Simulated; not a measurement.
Species: CdI2, charge 1, doublet. CdI2+ (parent SMILES [I][Cd][I], doublet).
B3LYP-D3(BJ)/def2-TZVP minimum from the program:
```
Cd
I 1 2.6376
I 1 2.6376 2 180.00
```
Charge +1, spin multiplicity 2.

Total energies in def2-SVP, 25 correlated electrons, 22 frozen orbitals. Open shells are spin-unrestricted; no spin-orbit coupling. Cores are frozen in correlated methods (noble-gas shells, and filled d and f shells in the p block). Past Kr the def2 sets carry scalar-relativistic core potentials. Spin-orbit terms, left out, reach several kcal/mol for Br and I, and more for heavier atoms. The spin of CdI2+ (parent SMILES [I][Cd][I], doublet) was assumed, and all rows start from the lowest Hartree–Fock solution found for it. That is a poor reference here: the largest single-excitation amplitude reaches 0.69 in the CCSDT(Q) run, and another Hartree–Fock solution, higher at -759.91452 Eh, gives a lower CCSD(T) energy, -760.39876 Eh. The differences below therefore partly reflect the choice of reference.

```
method    program  energy (Eh)  minus CCSDT(Q) (mEh)
--------  -------  -----------  --------------------
HF        unnamed   -759.93330                469.29
MP2       unnamed   -760.37401                 28.58
CCSD      unnamed   -760.38659                 16.01
CCSD(T)   unnamed   -760.39698                  5.62
CCSDT(Q)  unnamed   -760.40259                  0.00
```

Rough core times of the program's runs on a shared machine: CCSD(T) 4 min, CCSDT(Q) 30 min.
